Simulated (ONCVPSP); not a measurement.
Pb (Z = 82) ONCV: all-electron and pseudo phase curves

Pb (Z = 82), optimised norm-conserving Vanderbilt (ONCV), made with ONCVPSP 4.0.1 (LDA (Perdew-Wang 92), scalar-relativistic). Core [Xe] 4f14, reference 5d10 6s2 6p1 (charge +1). Waves: 6s: rc 1.95 bohr, ncon 3, nbas 7, qcut 3 1/bohr, 1 projector; 6p: rc 2.45 bohr, ncon 5, nbas 8, qcut 3.3 1/bohr, 1 projector; 5d: rc 2.00 bohr, ncon 3, nbas 8, qcut 9.2 1/bohr, 2 projectors, debl 3.4 Ha. Local part: polynomial inside 1.55 bohr (lpopt 5, dvloc0 -1 Ha). Core correction: Teter function, fcfact 4.25, rcfact 1.2.

The phase is arctan(r·R′/R) of the radial function R(r), unwrapped; energies in Ha, scanned from -3 to 5 Ha. A pole is an energy at which the radial function vanishes at the test radius. The pseudo phase is shifted by a multiple of π to meet the all-electron one at the reference energy, and phase errors are pseudo minus all-electron; the curves can meet again beyond the range given. Levels narrower than the energy grid can be missing from the lists of poles.

Task: For each channel, where are the poles, and over which energies does the pseudopotential scatter like the atom?

Result:

```
channel  radius (bohr)  reference energy (Ha)  poles, all-electron      poles, pseudo  unbroken range about the reference energy with phases within 0.05 rad  phase error 1 Ha above the reference energy (rad)
      s           1.97                  -0.72                 1.67               1.25                                                              below 1.4                                             -0.012
      p           2.49                  -0.37                 1.02  -1.20, 1.00, 4.99                                                            -1.0 to 2.0                                             -0.000
      d           2.03                  -1.07          -0.73, 4.89        -0.73, 4.90                                                        the whole range                                             +0.000
```

Note: ghosts flagged at negative energy: s at -114.7 eV, p at -32.9 eV; no localised positive-energy state flagged. A true bound ghost makes a file unfit for plane-wave use.

Phases in the d channel:

```json
{"E (Ha)": "-2.98", "all-electron": "1.265", "pseudo": "1.265"}
{"E (Ha)": "-2.76", "all-electron": "1.239", "pseudo": "1.239"}
{"E (Ha)": "-2.54", "all-electron": "1.206", "pseudo": "1.206"}
{"E (Ha)": "-2.32", "all-electron": "1.159", "pseudo": "1.159"}
{"E (Ha)": "-2.10", "all-electron": "1.090", "pseudo": "1.090"}
{"E (Ha)": "-1.88", "all-electron": "0.971", "pseudo": "0.971"}
{"E (Ha)": "-1.66", "all-electron": "0.718", "pseudo": "0.718"}
{"E (Ha)": "-1.44", "all-electron": "0.037", "pseudo": "0.037"}
{"E (Ha)": "-1.22", "all-electron": "-0.943", "pseudo": "-0.943"}
{"E (Ha)": "-1.00", "all-electron": "-1.364", "pseudo": "-1.364"}
{"E (Ha)": "-0.78", "all-electron": "-1.543", "pseudo": "-1.543"}
{"E (Ha)": "-0.56", "all-electron": "-1.648", "pseudo": "-1.648"}
{"E (Ha)": "-0.34", "all-electron": "-1.725", "pseudo": "-1.725"}
{"E (Ha)": "-0.12", "all-electron": "-1.793", "pseudo": "-1.793"}
{"E (Ha)": "0.10", "all-electron": "-1.863", "pseudo": "-1.862"}
{"E (Ha)": "0.32", "all-electron": "-1.943", "pseudo": "-1.943"}
{"E (Ha)": "0.54", "all-electron": "-2.047", "pseudo": "-2.047"}
{"E (Ha)": "0.76", "all-electron": "-2.194", "pseudo": "-2.194"}
{"E (Ha)": "0.98", "all-electron": "-2.422", "pseudo": "-2.422"}
{"E (Ha)": "1.20", "all-electron": "-2.787", "pseudo": "-2.787"}
{"E (Ha)": "1.42", "all-electron": "-3.283", "pseudo": "-3.282"}
{"E (Ha)": "1.64", "all-electron": "-3.734", "pseudo": "-3.734"}
{"E (Ha)": "1.86", "all-electron": "-4.033", "pseudo": "-4.033"}
{"E (Ha)": "2.08", "all-electron": "-4.216", "pseudo": "-4.216"}
{"E (Ha)": "2.30", "all-electron": "-4.335", "pseudo": "-4.335"}
{"E (Ha)": "2.52", "all-electron": "-4.416", "pseudo": "-4.416"}
{"E (Ha)": "2.74", "all-electron": "-4.475", "pseudo": "-4.475"}
{"E (Ha)": "2.96", "all-electron": "-4.521", "pseudo": "-4.521"}
{"E (Ha)": "3.18", "all-electron": "-4.557", "pseudo": "-4.557"}
{"E (Ha)": "3.40", "all-electron": "-4.587", "pseudo": "-4.587"}
{"E (Ha)": "3.62", "all-electron": "-4.612", "pseudo": "-4.612"}
{"E (Ha)": "3.84", "all-electron": "-4.633", "pseudo": "-4.633"}
{"E (Ha)": "4.06", "all-electron": "-4.653", "pseudo": "-4.652"}
{"E (Ha)": "4.28", "all-electron": "-4.670", "pseudo": "-4.670"}
{"E (Ha)": "4.50", "all-electron": "-4.686", "pseudo": "-4.686"}
{"E (Ha)": "4.72", "all-electron": "-4.701", "pseudo": "-4.701"}
{"E (Ha)": "4.94", "all-electron": "-4.716", "pseudo": "-4.715"}
```

The ONCVPSP run behind this took 3.1 s of wall time on one thread (processor not recorded). Command: `oncvpsp.x < Pb.dat > Pb.out`.
